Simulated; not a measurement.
Reactions of C2H6FIn (`[CH3][InH][CH2]F`).

Program: an electronic-structure code. Geometries: PBE0-D4/def2-TZVP. ΔE: electronic, gas phase. CBS: MP2 limit from def2 TZ/QZ plus the TZ coupled-cluster correction, frozen cores. This one scheme is used for every species, atoms too. Double bonds are as drawn, so ΔE can hold a change between cis and trans. DFT in def2-TZVPP. No spin–orbit coupling; open shells (•) take unrestricted orbitals. Spin–orbit coupling would lower the free atoms: a little for C, F; strongly for In. def2 core potentials past Kr. Bonds to As, Ge, I, In are less sure, by a few kJ/mol each and by 10 to 20 or more in all where they break to atoms, as the def2 sets lack core-valence functions. Scalar relativity is left out up to krypton. Each species was taken in one conformer, which may not be the lowest.

```csv
reaction,B2PLYP (kcal/mol),ωB97X-V (kcal/mol)
`[CH3][InH][CH2]F` + HCl → `[CH3][InH][Cl]` + fluoromethane,-43.1,-42.4
`[CH3][InH][CH2]F` → 2 C• + F• + 6 H• + In•,764.7,778.7
`[CH3][InH][CH2]F` + H₂ → `F[CH2][InH2]` + CH₄,-11.0,-11.2
`[CH3][InH][CH2]F` → `C[CH](F)[InH2]`,4.5,3.1
`[CH3][InH][CH2]F` + CH₃OH → `C[O][InH][CH3]` + fluoromethane,-19.4,-18.3
`[CH3][InH][CH2]F` + `F/C=[CH]/[GeH3]` → `[CH3][InH]/[CH]=C\F` + `F[CH2][GeH3]`,-3.7,-3.8
`[CH3][InH][CH2]F` + `IC1C=C1` → `F[CH2][InH][I]` + `CC1C=C1`,-40.8,-41.8
`[CH3][InH][CH2]F` + `N=C(F)F` → `CN=C(F)F` + `F[CH2][InH2]`,12.4,11.0
`[CH3][InH][CH2]F` + `C=C(F)C[SiH3]` → `[CH3][InH][CH2][SiH3]` + `C=C(F)CF`,-7.5,-7.4
`[CH3][InH][CH2]F` + `[SiH3]N[AsH2]` → `C[AsH]N[SiH3]` + `F[CH2][InH2]`,1.2,0.2
```

(1) Give the CCSD(T)/CBS values in the same order. (Best estimate.)

Largest T1 diagnostic: 0.015, for `C[O][InH][CH3]`.

## Answers

(1) The calculation gave: -42.5, 777.1, -9.0, 4.5, -19.4, -3.9, -41.3, 13.6, -8.9, 1.3 kcal/mol.

Wall-clock times of runs on species here (2 to 13 atoms): PBE0-D4/def2-TZVPP single point (23 runs), 0.05 to 4.5 s each; wB97X-V/def2-TZVPP single point (23 runs), 0.15 to 14 s each; PBE0-D4/def2-TZVP relaxation (23 runs), 0.15 s to 2.5 min each; CCSD(T)/def2-TZVPP single point (23 runs), 0.1 s to 12 min each; PBE0-D4/def2-TZVP vibrational analysis (19 runs), 0.15 s to 3.6 min each. They ran on 2 to 4 threads of various Arm Neoverse and Intel Xeon processors (where recorded). Some hosts were shared, so the times are rough. The program was a development build.
